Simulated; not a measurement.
Reactions of C$_{2}$H$_{6}$BN, SMILES `BCC=N`.

Calculated with an electronic-structure code (gas phase, PBE0-D4/def2-TZVP geometries, no zero-point term in ΔE). CBS: MP2 limit from def2 TZ/QZ plus the TZ coupled-cluster correction, frozen cores. This one scheme is used for every species. DFT in def2-TZVPP. B3LYP here is the variant with VWN-RPA as its local correlation; programs differ in this. For Se outer-core shells are correlated without core-valence functions, which leaves a few kJ/mol of doubt a bond. Scalar relativity is left out up to krypton. One conformer a species, not always the lowest.

```csv
reaction,B3LYP-D4 (kJ/mol),r2SCAN-D4 (kJ/mol),ωB97X-V (kJ/mol),ωB97M-V (kJ/mol)
`BCC=N` + `C1CC1` → `BC1CC1` + `CC=N`,-27,-27,-24,-25
`BCC=N` + `C=CNC` → `BN(C)C=C` + `CC=N`,-156,-153,-151,-154
`BCC=N` + `C[SiH](F)P` → `BP[SiH](C)F` + `CC=N`,-43,-47,-39,-37
`BCC=N` + `CCN` → `BNCC` + `CC=N`,-159,-155,-153,-155
`BCC=N` + H₂ → `BC` + `C=N`,-40,-34,-39,-40
`BCC=N` + `B[NH][AlH2]` → `BC[N](B)[AlH2]` + `C=N`,64,70,65,65
`BCC=N` + `N[SiH](F)[SiH2]O` → `B[SiH2][SiH](N)F` + `N=CCO`,165,161,163,169
`BCC=N` + `FC([SiH3])Cl` → `BC(F)[SiH3]` + `N=CCCl`,-6,-7,-4,-6
`BCC=N` + `BCC(C)O` → `BCC(B)C` + `N=CCO`,7,-13,1,-6
`BCC=N` + `C[SeH]` → `C[Se]C=N` + `BC`,-8,-10,-1,-2
```

(1) Give the CCSD(T)/CBS values in the same order. (An estimate is asked.)

Largest T1 diagnostic: 0.015, for `BP[SiH](C)F`.

## Answers

(1) The calculation gave: -27, -160, -43, -155, -39, 65, 170, -4, -2, -2 kJ/mol.

Wall times of runs on species here (2 to 15 atoms): PBE0-D4/def2-TZVPP single point (25 runs), 0.05 to 5.5 s each; PBE0-D4/def2-TZVP vibrational analysis (23 runs), 0.15 s to 4.3 min each. They ran on 2 to 4 threads of various AMD EPYC, Arm Neoverse and Intel Xeon processors (where recorded). Some hosts were shared, so the times are rough. The program was a development build.
